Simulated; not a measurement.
## Nudged elastic band run: Al₂₄HCl

Input:

```yaml
crystal:
  lattice:
    - [5.727565, 0.0, 0.0]
    - [0.0, 8.591347, 0.0]
    - [0.0, 0.0, 19.075]
  atoms:
    - { symbol: Al, position: [0.25, 0.1666667, 0.0524246] }
    - { symbol: Al, position: [0.75, 0.1666667, 0.0524246] }
    - { symbol: Al, position: [0.25, 0.5, 0.0524246] }
    - { symbol: Al, position: [0.75, 0.5, 0.0524246] }
    - { symbol: Al, position: [0.25, 0.8333333, 0.0524246] }
    - { symbol: Al, position: [0.75, 0.8333333, 0.0524246] }
    - { symbol: Al, position: [8.054e-05, 5.145e-05, 0.15596932] }
    - { symbol: Al, position: [0.49992474, 6.746e-05, 0.1559533] }
    - { symbol: Al, position: [0.00020287, 0.33330113, 0.1559139] }
    - { symbol: Al, position: [0.49982213, 0.33331368, 0.15590514] }
    - { symbol: Al, position: [2.251e-05, 0.66669572, 0.15595635] }
    - { symbol: Al, position: [0.49996095, 0.66668682, 0.15592428] }
    - { symbol: Al, position: [0.25005105, 0.16686585, 0.25481768] }
    - { symbol: Al, position: [0.74997765, 0.16690327, 0.25471134] }
    - { symbol: Al, position: [0.25004288, 0.4999394, 0.25478427] }
    - { symbol: Al, position: [0.7499628, 0.49975701, 0.25472007] }
    - { symbol: Al, position: [0.25005576, 0.83337128, 0.25458717] }
    - { symbol: Al, position: [0.74986269, 0.83333353, 0.25469971] }
    - { symbol: Al, position: [-0.00022035, 0.0001464, 0.35818768] }
    - { symbol: Al, position: [0.5002508, 1.245e-05, 0.35818964] }
    - { symbol: Al, position: [-9.164e-05, 0.33318895, 0.35845555] }
    - { symbol: Al, position: [0.50009976, 0.33314954, 0.35844706] }
    - { symbol: Al, position: [0.00035736, 0.66655478, 0.35794748] }
    - { symbol: Al, position: [0.49981866, 0.66663897, 0.35799109] }
    - { symbol: Cl, position: [0.24667965, -0.1662958, 0.54510698] }
    - { symbol: H, position: [0.26186391, -0.19154802, 0.47754287] }
basis:
  ecutwfc: 420.0
kpoints:
  mp_grid: { grid: [4, 3, 1] }
hamiltonian:
  xc: pbe
  dispersion: d3bj
scf:
  occupations: { method: gaussian, width: 0.1 }
  lower_state_search: "off"
neb:
  images: 7
  f_tol: 0.05
  initial_path: idpp
  max_iterations: 19
  spring: 2.0
  constraints: [{ sites: [0, 1, 2, 3, 4, 5] }]
  final_atoms:
    - { symbol: Al, position: [0.25, 0.16666667, 0.05242464] }
    - { symbol: Al, position: [0.74999999, 0.16666667, 0.05242464] }
    - { symbol: Al, position: [0.25, 0.50000002, 0.05242464] }
    - { symbol: Al, position: [0.74999999, 0.50000002, 0.05242464] }
    - { symbol: Al, position: [0.25, 0.83333337, 0.05242464] }
    - { symbol: Al, position: [0.74999999, 0.83333337, 0.05242464] }
    - { symbol: Al, position: [-0.00029788, 0.00095321, 0.15790494] }
    - { symbol: Al, position: [0.49959676, 0.00130896, 0.15794809] }
    - { symbol: Al, position: [-0.00033907, 0.33245408, 0.15783981] }
    - { symbol: Al, position: [0.49957378, 0.33203228, 0.15787024] }
    - { symbol: Al, position: [-0.00042406, 0.66682321, 0.15443806] }
    - { symbol: Al, position: [0.49951422, 0.66673582, 0.15453145] }
    - { symbol: Al, position: [0.25237208, 0.16660629, 0.25904624] }
    - { symbol: Al, position: [0.74642454, 0.16663821, 0.25903016] }
    - { symbol: Al, position: [0.24928179, 0.50464975, 0.25481236] }
    - { symbol: Al, position: [0.7491809, 0.50468267, 0.25477623] }
    - { symbol: Al, position: [0.24939262, 0.82848457, 0.25492689] }
    - { symbol: Al, position: [0.74920579, 0.8285376, 0.25492311] }
    - { symbol: Al, position: [-0.00099138, -9.767e-05, 0.35683809] }
    - { symbol: Al, position: [0.49911971, -0.009456, 0.3596671] }
    - { symbol: Al, position: [-0.00105933, 0.33372899, 0.35674491] }
    - { symbol: Al, position: [0.49913206, 0.34301084, 0.35962647] }
    - { symbol: Al, position: [-0.00065548, 0.66664941, 0.36068477] }
    - { symbol: Al, position: [0.49932218, 0.66664083, 0.36192167] }
    - { symbol: Cl, position: [0.49834296, 0.16715181, 0.45747985] }
    - { symbol: H, position: [-0.00218417, 0.16680247, 0.41345358] }
  order_check: false
```

Run as:

```bash
$ dft run input.yaml --threads 2 --pin off --max-ram 5120MiB --backend cpu --events-out ev --progress --plain --runs-dir out
```

Output, in part (warnings, iteration lines):

```
NEB end point (image 0): max|allowed force component| = 2.961e-2 eV/Å (the criterion of neb.relax_end_points is 1.000e-2)
NEB end point (image 8): max|allowed force component| = 8.634e-3 eV/Å (the criterion of neb.relax_end_points is 1.000e-2)
NEB iter   1: max|band force component| = 2.514e0 eV/Å  barrier→ = 1.6769 eV  barrier← = 2.8806 eV  Δτ_max = 0.2000 Å  (88 SCF iters)
NEB iter   2: max|band force component| = 1.668e0 eV/Å  barrier→ = 0.7598 eV  barrier← = 1.9635 eV  Δτ_max = 0.2000 Å  (57 SCF iters)
NEB iter   3: max|band force component| = 6.708e0 eV/Å  barrier→ = 0.6933 eV  barrier← = 1.8970 eV  Δτ_max = 0.1019 Å  (54 SCF iters)
NEB iter   4: max|band force component| = 9.096e-1 eV/Å  barrier→ = 0.1579 eV  barrier← = 1.3616 eV  Δτ_max = 0.2000 Å  (52 SCF iters)
NEB iter   5: max|band force component| = 8.162e-1 eV/Å  barrier→ = 0.0934 eV  barrier← = 1.2971 eV  Δτ_max = 0.1991 Å  (52 SCF iters)
NEB iter   6: max|band force component| = 5.124e-1 eV/Å  barrier→ = 0.1626 eV  barrier← = 1.3663 eV  Δτ_max = 0.1351 Å  (53 SCF iters)
NEB iter   7: max|band force component| = 1.346e-1 eV/Å  barrier→ = 0.0539 eV  barrier← = 1.2576 eV  CI = image 3  Δτ_max = 0.2000 Å  (48 SCF iters)
NEB iter   8: max|band force component| = 3.383e-1 eV/Å  barrier→ = 0.0869 eV  barrier← = 1.2905 eV  CI = image 3  Δτ_max = 0.1009 Å  (51 SCF iters)
NEB iter   9: max|band force component| = 5.233e-1 eV/Å  barrier→ = 0.1114 eV  barrier← = 1.3150 eV  CI = image 3  Δτ_max = 0.2000 Å  (47 SCF iters)
NEB iter  10: max|band force component| = 6.037e-1 eV/Å  barrier→ = 0.1434 eV  barrier← = 1.3471 eV  CI = image 3  Δτ_max = 0.2000 Å  (50 SCF iters)
NEB iter  11: max|band force component| = 3.971e-1 eV/Å  barrier→ = 0.1864 eV  barrier← = 1.3901 eV  CI = image 3  Δτ_max = 0.2000 Å  (52 SCF iters)
NEB iter  12: max|band force component| = 4.173e-1 eV/Å  barrier→ = 0.2013 eV  barrier← = 1.4050 eV  CI = image 3  Δτ_max = 0.0998 Å  (53 SCF iters)
NEB iter  13: max|band force component| = 3.800e-1 eV/Å  barrier→ = 0.1985 eV  barrier← = 1.4022 eV  CI = image 3  Δτ_max = 0.0999 Å  (48 SCF iters)
NEB iter  14: max|band force component| = 4.850e-1 eV/Å  barrier→ = 0.1962 eV  barrier← = 1.3999 eV  CI = image 3  Δτ_max = 0.1000 Å  (47 SCF iters)
NEB iter  15: max|band force component| = 3.893e-1 eV/Å  barrier→ = 0.1944 eV  barrier← = 1.3981 eV  CI = image 3  Δτ_max = 0.2000 Å  (47 SCF iters)
NEB iter  16: max|band force component| = 3.487e-1 eV/Å  barrier→ = 0.1937 eV  barrier← = 1.3974 eV  CI = image 3  Δτ_max = 0.2000 Å  (48 SCF iters)
NEB iter  17: max|band force component| = 1.900e-1 eV/Å  barrier→ = 0.1936 eV  barrier← = 1.3972 eV  CI = image 3  Δτ_max = 0.2000 Å  (48 SCF iters)
NEB iter  18: max|band force component| = 4.190e-1 eV/Å  barrier→ = 0.1935 eV  barrier← = 1.3972 eV  CI = image 3  Δτ_max = 0.0996 Å  (48 SCF iters)
NEB iter  19: max|band force component| = 3.353e-1 eV/Å  barrier→ = 0.1935 eV  barrier← = 1.3972 eV  CI = image 3  Δτ_max = 0.0999 Å  (47 SCF iters)
Error: NEB band did not converge after 19 iterations: max|band force component| = 3.35e-1 eV/Å (threshold 5.0e-2); raise `neb.max_iterations` in a new run, which can start from the last band evaluated (`neb.initial_path`, with `crystal.atoms` and `neb.final_atoms` set to its first and last images), …
```

The run ended unconverged. The band didn't meet its force threshold, so its energies are provisional: the largest band force was still 0.34 eV/Å, and over the last iterations the top stayed at 0.19 eV. Inner images lie below an end point, which means an intermediate or an end that isn't the lowest structure nearby. Limits of this set-up: coarse k mesh, thin slab, slab without dipole correction.

Final band (atoms are numbered from 1 in the order of the input):

```csv
image,path coordinate (Å),energy (eV),Cl25–H26 (Å),Al20–Cl25 (Å),Al22–Cl25 (Å)
0,0.00,0.000,1.31,4.11,5.76
1,1.59,0.011,1.31,3.90,5.10
2,3.18,0.009,1.31,3.79,4.27
3,4.78,0.194,1.49,2.60,3.92
4,6.15,-1.023,2.65,2.23,3.77
5,7.53,-1.264,2.96,2.42,3.83
6,8.92,-1.039,2.81,2.39,3.88
7,10.29,-1.118,3.06,2.20,3.50
8,11.65,-1.204,2.98,2.40,2.40
```

Time of the run: 35 min on 2 threads of Intel(R) Xeon(R) Platinum 8259CL CPU @ 2.50GHz (Skylake/Cascade Lake), with other jobs on the host, peak memory 3 GiB.
